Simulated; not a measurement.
`C[CH2][SbH][SiH3]`. Charge 0, multiplicity 1. Sb takes the def2 core potential.

```xyz
13

C     0.3874   -1.8180    1.3840
C    -0.1553   -0.9304    0.2785
Sb    1.2988    0.5680   -0.3495
Si   -0.4258    1.9744   -1.6344
H    -0.3418   -2.5831    1.6683
H     0.6228   -1.2413    2.2821
H     1.3008   -2.3341    1.0769
H    -0.3931   -1.5121   -0.6153
H    -1.0643   -0.4136    0.5884
H     1.0773    1.5350    1.0467
H     0.1176    3.3306   -1.9137
H    -1.7007    2.1118   -0.8781
H    -0.7238    1.3127   -2.9341
```

**Question.** What are the harmonic wavenumbers in cm⁻¹ at PBE0-D4/def2-TZVP (finite differences of forces, unscaled)? (Estimate.)

**Answer.** The program gave: 50, 78, 95, 226, 238, 310, 395, 483, 505, 571, 614, 735, 862, 936, 941, 973, 981, 1056, 1216, 1259, 1406, 1459, 1489, 1493, 1941, 2204, 2218, 2224, 3037, 3072, 3103, 3109, 3138.

**Question.** Is this a minimum?

**Answer.** Yes, all 33 modes are real.

**Question.** Give the ideal-gas thermochemistry at 298.15 K and 1 bar (rigid rotor, harmonic oscillator; point group C1, symmetry number 1).

**Answer.** Zero-point energy 253.7 kJ/mol; H(298) − E = 277.6 kJ/mol; entropy 381.4 J/(mol·K), of which translation 173.8, rotation 116.6, vibration 91.0; G(298) − E = 163.9 kJ/mol. Modes under 100 cm⁻¹ are hindered rotations or soft bends, so the harmonic entropy is rough.

Wall-clock times of runs on this molecule (13 atoms): PBE0-D4/def2-TZVP relaxation, 33 s; PBE0-D4/def2-TZVP vibrational analysis, 3.1 min. They ran on 4 threads of Arm Neoverse V2. The hosts were shared with other jobs. The program was a development build.
